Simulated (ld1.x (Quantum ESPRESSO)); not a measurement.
**Building the TM potential for californium (revPBE, scalar-relativistic).**

ld1.x (Quantum ESPRESSO) 7.5 input, shortened:

```
&input
   title='Cf', zed=98., rel=1, dft='REVPBE', iswitch=3,
   config='[Rn] 5f10 6d0 7s2 7p0'
 /
 &inputp
   pseudotype=2, tm=.true., lloc=-2, rcloc=4.10,
   nlcc=.true., rcore=0.75
 /
4
7S  1  0   2.00   0.00  2.95  2.95  0.0
7P  2  1   0.00   0.00  4.20  4.20  0.0
6D  3  2   0.00   0.00  3.85  3.85  0.0
5F  4  3  10.00   0.00  1.35  1.35  0.0
 &test
   configts(1)='5f10 6d0 7s2 7p0'
 /
```

All-electron outer shells of the reference configuration (revPBE, scalar-relativistic, ld1.x):

| shell | level (eV) | outermost node (bohr) | outermost maximum (bohr) |
| --- | --- | --- | --- |
| 6s | -56.27 | 0.69 | 1.18 |
| 6p | -24.12 | 0.79 | 1.44 |
| 5f | -4.04 | 0.38 | 0.87 |
| 7s | -3.90 | 1.56 | 3.29 |
| 7p | -0.86 | 2.05 | 5.09 |
| 6d | -0.71 | 0.95 | 2.40 |

(1) Estimate the cutoffs (Ry, on a coarse ladder) from which the occupation-weighted sum of valence levels, in a spherical-Bessel basis at the reference potential, stays within 10 and 1 mRy of its value at 400 Ry.

(2) Does the potential have ghost states?

(3) Which valence shell sets the plane-wave cutoff?

(4) Tests: 5f10 6d0 7s1 7p0; 5f10 6d0 7s0 7p0; 5f9 6d0 7s0 7p0; 5f9 6d0 7s2 7p0; 5f10 6d0.5 7s1.5 7p0; 5f10 6d0 7s1 7p1; 5f10 6d1 7s0 7p0. Which has the largest error in its energy relative to the reference configuration, and how large is it?

## Answers

(1) 160 Ry and 200 Ry.

(2) No extra level below or beside the all-electron valence levels (s, p, d, f tested).

(3) 5f: its level needs 160 Ry to come within 1 mRy, against 10 Ry for 7s.

(4) 5f9 6d0 7s0 7p0, with -1377 meV (all-electron minus pseudo) on +44.10 eV.

Cost: the calculation behind this needed 2.3 s (wall time) on one thread (processor not recorded).
